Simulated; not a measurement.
C2H11GeN, singlet: at the end structure of a reaction step.

Input (in.yaml):

```yaml
crystal:
  periodic: [false, false, false]
  atoms:
    - {symbol: Ge, position_ang: [0.318569, 1.816876, -0.255998]}
    - {symbol: H, position_ang: [-2.041766, -1.654730, -1.824316]}
    - {symbol: H, position_ang: [0.856904, 1.964329, -1.686973]}
    - {symbol: H, position_ang: [-1.033924, 2.522626, -0.077346]}
    - {symbol: H, position_ang: [1.343317, 2.418351, 0.739133]}
    - {symbol: H, position_ang: [-1.605561, -1.144853, -1.488856]}
    - {symbol: N, position_ang: [0.027813, 0.020341, 0.025573]}
    - {symbol: C, position_ang: [1.123398, -0.870247, -0.276474]}
    - {symbol: C, position_ang: [-0.660041, -0.343665, 1.241730]}
    - {symbol: H, position_ang: [1.598530, -0.587643, -1.219039]}
    - {symbol: H, position_ang: [0.749780, -1.895318, -0.390545]}
    - {symbol: H, position_ang: [1.901172, -0.889613, 0.505214]}
    - {symbol: H, position_ang: [-1.502977, 0.328116, 1.421214]}
    - {symbol: H, position_ang: [-0.012583, -0.324558, 2.134354]}
    - {symbol: H, position_ang: [-1.062531, -1.360212, 1.152232]}
basis:
  gaussian: {orbitals: def2-TZVPP}
hamiltonian: {xc: pbe}
correlation: {method: rpa}
```

Run by:

```bash
dft run in.yaml --threads 8 --pin off --events-out ev --progress --plain --max-ram 19148MiB
```

What the program printed:

```
Functional definition: PBE
  name "PBE"
  cite "Perdew, Burke & Ernzerhof, Phys. Rev. Lett. 77, 3865 (1996) doi:10.1103/PhysRevLett.77.3865"
  parent pbe
  parameter kappa = 0.804
  parameter beta = 0.06672455060314922
  exchange = pbe_x(kappa = kappa, mu = beta*pi^2/3)
  correlation = pbe_c(beta = beta)
1719 factors; integrals over basis functions are off by at most 1.0e-3 eV
mean field evaluation 1: about -60233.6589 eV, gradient 8.2e1 eV
mean field evaluation 2: about -60233.6417 eV, gradient 8.2e1 eV
mean field evaluation 4: about -60243.9866 eV, gradient 4.3e1 eV
mean field evaluation 8: about -60248.0917 eV, gradient 5.7e-1 eV
mean field evaluation 16: about -60248.0923 eV, gradient 1.9e-4 eV
mean field -60248.09232907 eV, -2214.0765554698 hartree, gradient 4.6e-6 eV, S^2 0.000000; 0 other end points of the search recorded, 0 dependent functions left out
12 core orbitals not correlated: weight in the atoms' cores, before any rotation towards them, 1.000 or more for the frozen orbitals, at most 0.000 for the correlated occupied ones
reference -60188.73108307 eV, -2211.8950699157 hartree; 19, 19 occupied and 264, 264 virtual orbitals, 1719 factors
Total energy: -60228.65425361 eV, -2213.3622193719 hartree
```

The run took 4 s on 8 CPU threads of an Arm Neoverse V2 (shared host), with 0.86 GiB of host memory at its peak.
